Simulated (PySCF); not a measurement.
Species: C7H14GeO.
InChI=1S/C7H14GeO/c1-4-7(3)6-9-8-5-2/h2,7H,4,6,8H2,1,3H3/t7-/m0/s1

Torsions of this conformer, `[CH:1]#[C:2][GeH2:3][O:4][CH2:5][C@@H:6]([CH3:7])[CH2:8][CH3:9]`: C2–Ge3–O4–C5 54°, Ge3–O4–C5–C6 -164°, O4–C5–C6–C7 -65°, C5–C6–C8–C9 57°.

The closed-shell ground state was solved at several levels (PySCF, density fitting, gas phase). Isolated species at its PBE0-D3(BJ)/def2-SVP geometry (one conformer only). Relativistic effects, spin–orbit coupling among them, are left out although an element past zinc is present.

| level | basis functions | HOMO (eV) | LUMO (eV) | gap (eV) | dipole (D) |
| --- | --- | --- | --- | --- | --- |
| PBE0/pcSseg-1 | 247 | -7.80 | -0.40 | 7.40 | 1.23 |
| B3LYP/def2-SVPD | 313 | -7.58 | -0.74 | 6.84 | 1.19 |

Question: What might KT2/pcSseg-1 (247 basis functions) give for the same quantities?

Answer: HOMO -6.43 eV, LUMO -1.44 eV, gap 4.99 eV, dipole 1.08 D.

Question: Over all these levels, which gives the widest orbital gap and which the narrowest?

Answer: PBE0/pcSseg-1 (global hybrid, 25 % exact exchange) has the widest, 7.40 eV, and KT2/pcSseg-1 (GGA) the narrowest, 4.99 eV. The two share the basis. From the narrowest to the widest the HOMO moves by -1.37 eV and the LUMO by +1.04 eV.

Question: How far do the dipole and the HOMO energy spread over the levels?

Answer: The dipole runs from 1.08 to 1.23 D (mean 1.17 D) and the HOMO from -7.80 to -6.43 eV.

Wall time of the runs with 23 atoms in the input: PBE0/pcSseg-1 NMR shielding, 74 s; KT2/pcSseg-1 NMR shielding, 81 s; TDDFT B3LYP/def2-SVPD, 12 min. They ran on one thread of Arm Neoverse V1. This isn't a like-for-like benchmark. The hosts were shared with other jobs, which can slow a run.
